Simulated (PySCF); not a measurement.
A series of related compounds: `Cn1ccpc1C1CC1`, C7H10NP; `c1n(C)ccp1`, C4H6NP; `InChI=1S/C7H12NP/c1-6(2)7-8(3)4-5-9-7/h4-6H,1-3H3`; `Cn1cpc(C#N)c1`, C5H5N2P; SMILES CN1C=C(C)P=C1, C5H8NP; `CC(=O)c1cn(C)cp1`, C6H8NOP; `CSc1pccn1C`, C5H8NPS; SMILES C(C)c1cn(C)cp1, C6H10NP; `CC(=O)c1pccn1C`, C6H8NOP; SMILES CN(C)c1cn(C)cp1, C6H11N2P; SMILES C#Cc1cn(C)cp1, C6H6NP.

- shieldings: GIAO PBE0/pcSseg-1
- structure optimised with GFN2-xTB
- code: PySCF 2.14
- no solvent model, non-relativistic, one computed conformer, averaged over atoms made equivalent by symmetry, fast rotation or ring inversion

δ = σ(ref) − σ, references computed at the same level: 31P (σ = 318.38 ppm) vs H3PO4.

Question: How does the 31P shift change along the series?

Answer: 
```tsv
compound	change	δ (ppm)	HOMO–LUMO gap (eV)
Cn1ccpc1C1CC1	H replaced by cPr	99.2	5.69
Cn1ccpc1	base	116.3	6.23
CC(C)c1pccn1C	H replaced by iPr	113.3	5.92
Cn1cpc(C#N)c1	H replaced by CN	158.8	6.05
Cc1cn(C)cp1	H replaced by CH3	118.8	6.14
CC(=O)c1cn(C)cp1	H replaced by COCH3	141.9	5.59
CSc1pccn1C	H replaced by SCH3	100.3	5.59
CCc1cn(C)cp1	H replaced by C2H5	113.8	6.17
CC(=O)c1pccn1C	H replaced by COCH3	184.0	5.06
CN(C)c1cn(C)cp1	H replaced by NMe2	76.7	5.32
C#Cc1cn(C)cp1	H replaced by ethynyl	149.1	5.99
```

Cost: 11 timed runs behind this (PBE0/pcSseg-1 NMR shielding; inputs of 12 to 21 atoms) took 12 s to 1.9 min of wall time each (median 70 s), on one thread of various Arm Neoverse and Intel Xeon processors (where recorded). Some hosts were shared with other jobs.
